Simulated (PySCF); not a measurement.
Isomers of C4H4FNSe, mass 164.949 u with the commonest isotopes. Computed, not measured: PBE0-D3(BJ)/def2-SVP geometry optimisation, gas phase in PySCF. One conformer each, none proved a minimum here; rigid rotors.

Question: Order these by radius of gyration √(Σ m r²/M), largest first.
A. `Cc1[se]ncc1F`
B. `[F:1][CH2:2][c:3]1[cH:4][n:5][se:6][cH:7]1` with F1–C2–C3–C4 -82°
C. `[N:1]#[C:2][C@:3]1([F:4])[CH2:5][CH2:6][Se:7]1` with C2–C3–C5–C6 -97°, C3–C5–C6–Se7 -17°, C5–C6–Se7–C3 14°, C2–C3–Se7–C6 103°

Answer: B (1.899 Å), A (1.687 Å), C (1.667 Å).

Question: Order these by out-of-plane moment Σ m c² = (Ia + Ib − Ic)/2, largest first.
A. `[N:1]#[C:2][C@:3]1([F:4])[CH2:5][CH2:6][Se:7]1` with C2–C3–C5–C6 -97°, C3–C5–C6–Se7 -17°, C5–C6–Se7–C3 14°, C2–C3–Se7–C6 103°
B. `Cc1[se]ncc1F`
C. `[F:1][CH2:2][c:3]1[cH:4][n:5][se:6][cH:7]1` with F1–C2–C3–C4 -82°

Answer: A (87.91 u·Å²), C (17.23 u·Å²), B (1.59 u·Å²).

Question: Order these by rotational constant B, largest first.
A. `[F:1][CH2:2][c:3]1[cH:4][n:5][se:6][cH:7]1` with F1–C2–C3–C4 -82°
B. `Cc1[se]ncc1F`
C. `[N:1]#[C:2][C@:3]1([F:4])[CH2:5][CH2:6][Se:7]1` with C2–C3–C5–C6 -97°, C3–C5–C6–Se7 -17°, C5–C6–Se7–C3 14°, C2–C3–Se7–C6 103°

Answer: B (1636 MHz), C (1417 MHz), A (976.6 MHz).

```
            SMILES  point group  Ia (u·Å²)  Ib (u·Å²)  Ic (u·Å²)      κ  μa (D)  μb (D)  μc (D)
      Cc1[se]ncc1F            –     162.21     308.92     467.95  -0.45    0.47    2.21    0.03
N#C[C@]1(F)CC[Se]1           C1     189.51     356.64     370.33  -0.92    2.68    2.64    1.18
      FCc1cn[se]c1           C1      94.41     517.50     577.46  -0.95    0.19    1.81    1.66
```

Time and hardware: 3 timed runs behind this (PBE0-D3(BJ)/def2-SVP geometry optimisation; inputs of 11 atoms) took 52 s to 2 min of wall time each, on one thread (processor not recorded).
